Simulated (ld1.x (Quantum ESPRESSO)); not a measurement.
Pseudopotential generation for lead (Pb): RRKJ, PBEsol, scalar-relativistic.

* Element: lead
* Generator: ld1.x (Quantum ESPRESSO) 7.5
* Type: norm-conserving RRKJ (Kleinman–Bylander form)
* Functional: PBEsol
* Relativity: scalar-relativistic
* Frozen core: [Kr] 4d10 4f14 5s2
* Valence charge: 20
* Reference configuration: 5p6 5d10 6s2 6p2
* Partial waves: 6s (bound): rc 2.05 bohr; 5p (bound): rc 1.70 bohr; 5d (bound): rc 1.10 bohr
* Local potential: all-electron potential smoothed inside 1.85 bohr (lloc = -1)
* Core correction: Bessel-smoothed model core inside 0.50 bohr

Occupied shells without a wave of their own: 6p. They enter only through the test configuration that unscreens the potential, and ld1.x also counts them in the model core charge.

All-electron outer shells of the reference configuration (PBEsol, scalar-relativistic, ld1.x):

```json
{"shell": "5s", "level (eV)": "-144.19", "outermost node (bohr)": "0.45", "outermost maximum (bohr)": "0.79"}
{"shell": "4f", "level (eV)": "-132.94", "outermost node (bohr)": "–", "outermost maximum (bohr)": "0.35"}
{"shell": "5p", "level (eV)": "-85.81", "outermost node (bohr)": "0.49", "outermost maximum (bohr)": "0.88"}
{"shell": "5d", "level (eV)": "-21.16", "outermost node (bohr)": "0.52", "outermost maximum (bohr)": "1.07"}
{"shell": "6s", "level (eV)": "-12.10", "outermost node (bohr)": "1.01", "outermost maximum (bohr)": "1.95"}
{"shell": "6p", "level (eV)": "-3.52", "outermost node (bohr)": "1.18", "outermost maximum (bohr)": "2.63"}
```

Problem. Does the generator finish with these settings?

Solution. No. ld1.x (Quantum ESPRESSO) 7.5 stopped with "compute_chi: n is too large": the Bessel-function wave could not be built (negative determinant in compute_phi), and the routine for χ then failed on it.

Run time: the calculation behind this lasted 0.14 s of wall time on one thread (processor not recorded).
